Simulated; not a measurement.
CH₂F₃V⁻, that is V(CH2)F3 with one electron more. Total charge -1; doublet. Geometry r2SCAN-D4/def2-SVP, that of the neutral singlet; atoms count from 1.

```csv
atom,x (Å),y (Å),z (Å)
V1,-0.563,0.303,-0.305
C2,0.829,-0.564,0.354
H3,1.849,-0.330,0.013
H4,0.706,-1.285,1.176
F5,-1.929,-0.678,-0.030
F6,-0.125,0.824,-1.867
F7,-0.768,1.729,0.658
```

The charge -1 doublet is spin-contaminated (final ⟨S²⟩ up to 0.84, 0.75 for a pure state).

(1) Estimate the Mulliken populations from the PBE0/def2-TZVPD orbitals of the program.

(2) Where does the spin sit?

(3) And the Mayer bond orders between bonded heavy atoms (over 0.3)?

Answers

(1) 
```csv
atom,charge (e),spin (α − β),d electrons
V1,1.58,1.28,3.21
C2,-0.72,-0.37,–
H3,0.13,0.02,–
H4,0.13,0.02,–
F5,-0.70,0.01,–
F6,-0.70,0.01,–
F7,-0.72,0.01,–
```
Mulliken values and Mayer orders depend strongly on the basis. With diffuse functions, as here, like atoms can get unlike values, and bond orders can come out too low or too high.

(2) Summed by element: V 1.28, C -0.37, H 0.05, F 0.04, of 1 unpaired in all. Largest on single atoms: V1 1.28, C2 -0.37, H3 0.02.

(3) V1–C2 1.65 (1.77 Å); V1–F5 0.45 (1.70 Å); V1–F6 0.45 (1.70 Å); V1–F7 0.47 (1.73 Å).
